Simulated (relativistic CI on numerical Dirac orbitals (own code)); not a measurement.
# Energy levels of Rf29+

Method of calculation: Dirac-Coulomb-Breit CI, separate exchange-only KLI orbitals for each configuration, model QED (radiative potential, 1s self-energy scaled to tabulated hydrogen-like ionisation energies), unscaled Slater integrals (own radial code, finite nucleus).

CI space (outside the closed core [Kr] 4d10 4f14): 5s2 5p6 5d7, 5s2 5p6 5d6 5f, 5s2 5p5 5d8, 5s2 5p4 5d9, 5s2 5p6 5d6 6s, 5s2 5p6 5d6 5g, 5s 5p6 5d8, 5s2 5p6 5d6 6p, 5s2 5p6 5d5 5f 6s, 5s2 5p6 5d5 6s2, 5p6 5d9, 5s2 5p6 5d6 6d, 5s2 5p6 5d5 6p2, 5s 5p5 5d9, 5s2 5p6 5d6 7s, 5s 5p6 5d7 6s. Levels of other configurations are missing.

```
No.   Configuration  Term     J  E (cm⁻¹)   %  Lifetime (s)          jj configuration (%)
 41      5d6(3F) 5f   4I°  15/2   1410354  41                          5d5/2^2 5f7/2 (97)
 42  5s2 5p6 5d6 5f   4F°   7/2   1415560  21      7.80e-12            5d5/2^2 5f7/2 (65)
 43      5d6(1S) 5f   2F°   5/2   1427146  31      4.45e-11            5d5/2^2 5f5/2 (74)
 44      5d6(3P) 5f   4G°  11/2   1429995  38      4.06e-09            5d5/2^2 5f7/2 (93)
 45      5d6(3P) 5f   4F°   9/2   1433813  31      7.60e-11            5d5/2^2 5f7/2 (90)
 46      5d6(3F) 5f   4F°   9/2   1438846  20      5.86e-12            5d5/2^2 5f7/2 (62)
 47      5d6(3P) 5f   4D°   3/2   1453217  29      6.37e-12            5d5/2^2 5f7/2 (51)
 48      5d6(1G) 5f   2I°  11/2   1456299  16      4.70e-12            5d5/2^2 5f7/2 (55)
 49      5d6(3F) 5f   4P°   1/2   1458073  27      5.83e-12            5d5/2^2 5f7/2 (53)
 50  5s2 5p6 5d6 5f   2F°   5/2   1468340  18      7.21e-12            5d5/2^2 5f7/2 (51)
 51      5d6(1G) 5f   2D°   3/2   1481327  18      5.62e-12            5d5/2^2 5f7/2 (62)
 52     5p5 5d8(3F)   4F°   7/2   1487355  29      3.97e-11  5p3/2^3 5d3/2^3 5d5/2^5 (71)
 53     5p5 5d8(3F)   4G°   9/2   1488566  47      3.83e-11  5p3/2^3 5d3/2^3 5d5/2^5 (85)
 54      5d6(1S) 5f   2F°   7/2   1490154  28      2.62e-10            5d5/2^2 5f7/2 (86)
 55      5d6(1G) 5f   2F°   5/2   1491579  19      8.79e-12            5d5/2^2 5f7/2 (35)
 56  5s2 5p6 5d6 5f   4G°   5/2   1494062  15      7.37e-12            5d5/2^2 5f7/2 (28)
 57      5d6(3P) 5f   4F°   7/2   1496927  19      5.19e-12            5d5/2^2 5f7/2 (53)
 58     5p5 5d8(3F)   2D°   3/2   1498244  29      2.86e-11  5p3/2^3 5d3/2^3 5d5/2^5 (64)
 59     5p5 5d8(3P)   2S°   1/2   1499256  23      1.70e-11  5p3/2^3 5d3/2^3 5d5/2^5 (71)
 60      5d6(5D) 5f   6G°   7/2   1505281  20      7.48e-11    5d3/2^3 5d5/2^3 5f5/2 (69)
 61     5p5 5d8(3P)   4S°   3/2   1508740  15      3.27e-11    5d3/2^3 5d5/2^3 5f5/2 (47)
 62      5d6(5D) 5f   6G°   9/2   1513495  23      1.44e-10    5d3/2^3 5d5/2^3 5f5/2 (87)
 63     5p5 5d8(3P)   4P°   5/2   1515366  33      4.32e-11  5p3/2^3 5d3/2^3 5d5/2^5 (67)
 64      5d6(5D) 5f   6D°   1/2   1517287  47      1.34e-10    5d3/2^3 5d5/2^3 5f5/2 (89)
 65  5s2 5p6 5d6 5f   4H°   7/2   1518649  15      5.18e-11    5d3/2^3 5d5/2^3 5f5/2 (55)
 66      5d6(3H) 5f   4I°  11/2   1523613  33      3.54e-10    5d3/2^3 5d5/2^3 5f5/2 (89)
 67     5p5 5d8(3P)   4D°   5/2   1524299  30      3.02e-11  5p3/2^3 5d3/2^3 5d5/2^5 (64)
 68     5p5 5d8(3F)   2G°   7/2   1525792  21      4.38e-11  5p3/2^3 5d3/2^3 5d5/2^5 (50)
 69      5d6(5D) 5f   4F°   9/2   1527350  21      1.08e-10    5d3/2^3 5d5/2^3 5f5/2 (82)
 70      5d6(5D) 5f   6G°   3/2   1527350  16      4.08e-11    5d3/2^3 5d5/2^3 5f5/2 (66)
```

Energies count from the lowest computed level; ° marks odd parity; lifetimes are radiative, by E1, M1, E2, M2 decay to levels of this space only. Percentages are summed over parent terms; the parents shown are those of the largest component, closed shells are left out there. Filled j subshells are mostly left out of the jj labels.

The mean weight of the leading LS term, summed over parents, in these 30 levels is 26 %, and that of the leading jj configuration (from the same eigenvectors) 67 %, so jj coupling describes them better and the LS labels are nominal.

At this charge energies of transitions that change n are usually good to better than 1 %, and those within a shell (Δn = 0) to a few per cent. Terms inside the open d or f shell come out 10 to 20 % too wide with unscaled integrals.

LS names give the leading component of a level, which can be under half, so a name can repeat, a term be missing and a line seem to break the LS rules.

Time and hardware: the calculation behind this took 3.4 s of wall time on one thread (processor not recorded).
